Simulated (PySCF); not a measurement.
Species: C2H5GeN.
Bonds: C1–Ge2, Ge2–C3, C3–N4 (triple). Hydrogens: H5, H6, H7 on C1; H8, H9 on Ge2.

Method: PySCF 2.14.0, PBE0-D3(BJ)/def2-SVP geometry optimisation, gas phase; density fitting, grid level 1; the optimiser is geomeTRIC in internal coordinates, started from a GFN2-xTB structure with every atom displaced at random (about 0.01 Å).

At the end of the run (lengths in Å): Ge2–H9 1.534, Ge2–C3 1.933, C1–H6 1.099, C1–H5 1.099, Ge2–H8 1.534, C3≡N4 1.160, C1–H7 1.099, Ge2–C3–N4 178.8°, C1–Ge2–C3 107.8°, H8–Ge2–H9 111.0°, C1–Ge2–H8 112.8°.

Question: These geometries were met on the way; a selection of coordinates is given. Order them by energy above the end point, lowest first.
A. Ge2–H9 1.485, Ge2–C3 1.902, C1–H6 1.069, C1–H5 1.070, Ge2–H8 1.507, C3≡N4 1.186, C1–H7 1.110, Ge2–C3–N4 178.4°, C1–Ge2–C3 108.3°, H8–Ge2–H9 108.0°, C1–Ge2–H8 114.7°
B. Ge2–H9 1.521, Ge2–C3 1.923, C1–H6 1.094, C1–H5 1.094, Ge2–H8 1.527, C3≡N4 1.157, C1–H7 1.101, Ge2–C3–N4 171.3°, C1–Ge2–C3 104.4°, H8–Ge2–H9 109.2°, C1–Ge2–H8 114.0°
C. Ge2–H9 1.535, Ge2–C3 1.933, C1–H6 1.098, C1–H5 1.098, Ge2–H8 1.535, C3≡N4 1.160, C1–H7 1.101, Ge2–C3–N4 172.5°, C1–Ge2–C3 105.8°, H8–Ge2–H9 110.1°, C1–Ge2–H8 113.2°

Answer: C (0.009 eV), B (0.025 eV), A (0.133 eV).

```csv
step,E above end (eV),"rms distance from the end, all atoms (Å)",largest force (eV/Å),rms shift of all bonds from the end (Å)
2,0.009,0.057,0.184,0.001
1,0.025,0.077,0.514,0.007
0,0.133,0.048,3.739,0.029
```

Rows stand in the order of the answer.

Timing: the PBE0-D3(BJ)/def2-SVP geometry optimisation behind this (9 atoms in its input) took 26 s (wall time) on one thread of Arm Neoverse V1, with a peak memory of 0.41 GiB. The host was shared with other jobs, which can slow a run.
